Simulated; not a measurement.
Two structures of C$_{3}$H$_{7}$B, singlet, reached by relaxing down either side of one saddle point (PBE0-D4/def2-TZVP). Energies are electronic, without zero-point energy. Computed with an electronic-structure code (basis: def2-TZVPP and def2-QZVPP); correlated methods freeze the cores. Extrapolation: Hartree–Fock as exp(−7.88 √X), correlation as X^−2.97. First:

B1  (0.036, -0.492, -0.601)
C2  (0.410, -1.013, 0.853)
H3  (0.947, -0.333, -1.370)
H4  (-1.015, -0.861, -1.055)
C5  (-0.565, 1.533, -0.952)
C6  (-0.379, 1.552, 0.238)
H7  (-0.413, -0.991, 1.574)
H8  (1.285, -0.534, 1.301)
H9  (0.672, -2.070, 0.718)
H10  (-0.755, 1.616, -1.997)
H11  (-0.222, 1.594, 1.290)
(Å)

Second:

B1  (-0.237, -0.470, -1.707)
C2  (0.508, -0.363, 1.345)
H3  (0.310, -1.476, -1.358)
H4  (-0.591, -0.391, -2.849)
C5  (-0.489, 0.690, -0.744)
C6  (-0.159, 0.707, 0.563)
H7  (-0.139, -0.678, 2.172)
H8  (1.421, 0.026, 1.808)
H9  (0.757, -1.232, 0.741)
H10  (-0.980, 1.589, -1.113)
H11  (-0.401, 1.599, 1.143)
(Å)

Question: Which bonds change from the first to the second?

Answer: CH₅B ([BH2][CH3]) + C₂H₂ (C#C) → C₃H₇B ([BH2][CH][CH][CH3]); bonds formed: B1–C5, C2–C6; bonds broken: B1–C2.

Question: Give the saddle point's structure and its height above each. (An estimate is asked for; the value comes from the calculation.)

Answer: The calculation gives: 16.36 kcal/mol above the first and 56.95 kcal/mol above the second (CCSD(T) at an estimated basis limit (MP2 extrapolated from triple and quadruple zeta, plus CCSD(T) − MP2 in triple zeta)).
```csv
atom,x (Å),y (Å),z (Å)
B1,-0.0398,-0.3538,-0.8408
C2,0.3394,-0.7458,0.8640
H3,1.0177,-0.5490,-1.3823
H4,-0.9709,-1.0841,-1.0631
C5,-0.4744,1.1999,-0.9441
C6,-0.2443,1.0790,0.2866
H7,-0.4714,-0.7828,1.5910
H8,1.2359,-0.3234,1.3169
H9,0.5702,-1.7723,0.5816
H10,-0.7826,1.8915,-1.7044
H11,-0.1799,1.4408,1.2944
```

No T1 diagnostic of these runs exceeds 0.015.

Labels in which every atom is bracketed show which atoms are joined, not bond orders.

For scale, one of the runs: CCSD(T)/def2-TZVPP, 222 basis functions, launched by `dft run in.yaml --threads 4 --pin off --events-out ev --progress --plain --max-ram 9574MiB`. Time: 59 s of wall clock on 4 CPU threads of an AMD EPYC 7R43; the host was shared. Peak host memory: 3.7 GiB.
